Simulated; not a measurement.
Consider the isomerisation: `O=C[CH2][ZnH]` → `C1[CH2][Zn][O]1`.

Computed with an electronic-structure code on PBE0-D4/def2-TZVP structures; ΔE is electronic, products minus reactants. CCSD(T)/CBS adds triple-zeta CCSD(T) − MP2 to the extrapolated MP2 energy (def2 sets, frozen cores). Scalar relativity is left out up to krypton. Each species was taken in one conformer, which may not be the lowest.

```csv
species,CCSD(T)/CBS(def2) energy (Eh)
`O=C[CH2][ZnH]`,-1932.03338
`C1[CH2][Zn][O]1`,-1931.99717
```

**Question.** Work out ΔE.

**Answer.** ΔE = (-1931.99717) − (-1932.03338) = 0.03621 Eh = +22.7 kcal/mol.

Largest T1 diagnostic among the species: 0.020.

In def2-TZVPP, CCSD(T) changes the Hartree–Fock value by −11.9 kcal/mol (the triples alone add −1.8 kcal/mol) and MP2 by −12.4 kcal/mol. From PBE to PBE0 (25 % exact exchange), in def2-TZVPP and without D4, ΔE moves by +1.1 kcal/mol.

Wall-clock time of a run on species here: PBE0-D4/def2-TZVP vibrational analysis, 2.6 min. It ran on 2 threads of Intel Xeon Platinum 8375C. Shared host; development build.
